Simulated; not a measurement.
A set of 12 reactions (group exchange), with CCSD(T)/CBS values in kJ/mol:

| reaction | ΔE |
| --- | --- |
| `Cl[SiH2][SeH]` + `CC(F)(F)CC(F)F` → `C[Se][SiH2]Cl` + `FC(F)CC(F)F` | 24.0 |
| `C[O][Mg][NH2]` + `B/C=C/[SiH3]` → `CB/C=C/[SiH3]` + `[NH2][Mg][OH]` | -107.3 |
| `CCCC(CC)CC` + `C[CH2][SnH3]` → `C[CH](C)[SnH3]` + `CCC(CC)CC` | 1.9 |
| `[F][Ga]([F])[SeH]` + `F[SiH](F)[SeH]` → `F[Si](F)([SeH])[SeH]` + `[F][GaH][F]` | 30.5 |
| `N[SiH2][SeH]` + `F[SiH2]O[SiH3]` → `F[SiH]([SeH])O[SiH3]` + `N[SiH3]` | 6.9 |
| `CO[SiH](F)[SeH]` + CH₄ → `C[SiH](F)[SeH]` + CH₃OH | 107.5 |
| `[GeH3][Br]` + `C#C[SiH2]F` → `F[SiH2]C#[C][GeH3]` + HBr | 59.3 |
| `C[SiH2][AlH][O][SiH3]` + `[AlH]1[SiH2][S]1` → `[SiH3][SiH]1[AlH][S]1` + `C[SiH2][AlH][OH]` | 94.5 |
| `F/C=[CH]/[AlH2]` + `FC[S][AlH2]` → `[AlH2][S][AlH2]` + `F/C=C\CF` | -114.9 |
| `O=C=[N][AlH][F]` + `NC1CO1` → `O=C=[N][AlH2]` + `NC1(F)CO1` | 240.6 |
| `CCCC(CC)CC` + `C1OC[Se]1` → `CC1OC[Se]1` + `CCCC(C)CC` | -29.9 |
| `C[SiH2][AlH][O][SiH3]` + `C=CCC` → `C=CCC[SiH3]` + `C[SiH2][AlH][OH]` | 117.5 |

Computed with an electronic-structure code on PBE0-D4/def2-TZVP structures; ΔE is electronic, products minus reactants. CBS: MP2 limit from def2 TZ/QZ plus the TZ coupled-cluster correction, frozen cores. This one scheme is used for every species. Double bonds are as drawn, so ΔE can hold a change between cis and trans. Functionals use def2-TZVPP. B3LYP here is the variant with VWN-RPA as its local correlation; programs differ in this. Elements past krypton have def2 core potentials. For Br, Ga, Ge, Mg, Se, Sn outer-core shells are correlated without core-valence functions, which leaves a few kJ/mol of doubt a bond. Scalar relativity is left out up to krypton. One conformer a species, not always the lowest. Close contacts that the SMILES don't draw, and that count in the energies: Al···F 2.00 Å in `FC[S][AlH2]`.

Question: Give the mean, mean absolute and largest difference (level minus CCSD(T)/CBS, kJ/mol) for: PBE0-D4, B3LYP-D4, B2PLYP, r2SCAN, PBE0, HF/def2-TZVPP, MP2/def2-TZVPP, CCSD/def2-TZVPP, CCSD(T)/def2-TZVPP, HF/def2-QZVPP, MP2/def2-QZVPP, SCS-MP2/def2-QZVPP, HF/CBS(def2), CCSD/CBS(def2). (Best estimate.)

Answer: The calculation gave: 
```
             level  mean  mean absolute  largest
           PBE0-D4  -4.7            5.6    -18.3
          B3LYP-D4   0.1            3.1    -10.5
            B2PLYP   1.8            3.5      6.4
            r2SCAN  -1.3            2.9    -12.5
              PBE0  -4.0            5.8    -18.0
     HF/def2-TZVPP   8.3           13.8     31.5
    MP2/def2-TZVPP   0.3            2.6      5.3
   CCSD/def2-TZVPP   1.2            3.2      6.1
CCSD(T)/def2-TZVPP   0.0            2.1     -6.9
     HF/def2-QZVPP   9.3           13.9     34.1
    MP2/def2-QZVPP   0.6            3.0     10.4
SCS-MP2/def2-QZVPP   2.7            3.5     11.8
      HF/CBS(def2)   9.4           13.9     34.5
    CCSD/CBS(def2)   1.2            1.9      4.9
```

The largest T1 diagnostic in the set is 0.016, for `O=C=[N][AlH2]` (customary mark 0.02).

CCSD(T)/CBS is a level of theory with its own doubt, and the functionals carry their triple-zeta basis error, so these figures describe this set and don't rank the functionals.

Wall-clock times of runs on species here (2 to 26 atoms): PBE0-D4/def2-TZVPP single point (45 runs), 0.25 to 15 s each on 2 to 6 threads, plus one NVIDIA H100 GPU for 4 of the runs; B3LYP-D4/def2-TZVPP single point (45 runs), 0.4 to 13 s each on 2 to 6 threads, plus one NVIDIA H100 GPU for 4 of the runs; CCSD(T)/def2-QZVPP single point (9 runs), 4.8 to 87 s each on 2 to 4 threads, plus one NVIDIA H100 GPU for 4 of the runs; PBE0-D4/def2-TZVP relaxation (45 runs), 0.85 s to 2.9 min each on 2 to 6 threads, plus one NVIDIA H100 GPU for 5 of the runs; CCSD(T)/def2-TZVPP single point (45 runs), 0.55 s to 14 min each on 2 to 6 threads, plus one NVIDIA H100 GPU for 9 of the runs; PBE0-D4/def2-TZVP vibrational analysis (38 runs), 1.7 s to 9 min each on 2 to 4 threads, plus one NVIDIA H100 GPU for one of the runs. They ran on various AMD EPYC, Arm Neoverse and Intel Xeon processors (where recorded). Some hosts and some GPUs were shared, so the times are rough. The program was a development build.
